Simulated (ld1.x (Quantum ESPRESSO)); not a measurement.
## Np (Z = 93): RRKJ pseudisation with LDA (PZ), scalar-relativistic reference atom.

```json
{"Element": "neptunium (Np)", "Generator": "ld1.x (Quantum ESPRESSO) 7.5", "Type": "norm-conserving RRKJ (Kleinman–Bylander form)", "Functional": "LDA (PZ)", "Relativity": "scalar-relativistic", "Frozen core": "[Rn]", "Valence charge": "7", "Reference configuration": "5f3 6d2 7s2 7p0", "Partial waves": "7s (bound): rc 3.50 bohr; 7p (bound, empty): rc 3.85 bohr; 5f (bound): rc 1.70 bohr; 6d (bound): rc 3.50 bohr", "Local potential": "the d channel", "Core correction": "none"}
```

(1) Does the generator finish with these settings?

Results:

(1) No. ld1.x (Quantum ESPRESSO) 7.5 stopped with "compute_chi: n is too large": the Bessel-function wave could not be built (negative determinant in compute_phi), and the routine for χ then failed on it.

The run behind this lasted 0.19 s of wall time on one thread (processor not recorded).
